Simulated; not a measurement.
Trial structure: CH5NSi2 (intended: SMILES [SiH3]C1=N[SiH2]1), force-field geometry of the drawing.

```xyz
9

Si    -1.5292    -0.0465    -0.0434
C      0.2487    -0.1448     0.4237
N      1.2048    -0.4588     1.3886
Si     1.8474     0.0946    -0.0522
H     -2.1323    -1.3844     0.0471
H     -1.6435     0.4527    -1.4217
H     -2.2244     0.8705     0.8717
H      2.0638     1.5453    -0.1543
H      2.1647    -0.9285    -1.0594
```
Charge 0, spin multiplicity 1.

Calculation: PBE0/def2-TZVP, restricted as run.

After 9 energy evaluations the energy has fallen by 1.14 eV and the intended bonds are there. The end point (Cs): first-order saddle, 95i cm⁻¹. The lowest imaginary mode moves mainly H7, H5, H6. The symmetry of the start probably held the run here.
Displaced along the imaginary mode, the structure relaxes by a further 0.037 eV and now the bonds are those of the previous point (now against before: another conformation, H–Si–C–Si torsions 59/83/84/180° against 0/83/120°). The end point (Cs): minimum.

Final geometry:
```xyz
9

Si    -1.6966    -0.0631     0.0087
C      0.1676    -0.1798     0.1760
N      0.9503    -0.9172     0.8675
Si     1.8917     0.2330    -0.1399
H     -2.3753    -1.0537     0.8812
H     -2.0300    -0.3041    -1.4173
H     -2.0899     1.3192     0.3790
H      2.5593     1.3473     0.5590
H      2.6208    -0.3261    -1.2938
```

Bonds are judged by distance (1.2 times the sum of covalent radii, 1.32 for bridging hydrogen, 1.5 where pieces are held stiffly; atoms across a flat four-ring of two O, N, S or halogen bridges, and doubly bridged s-block atoms, are not joined).
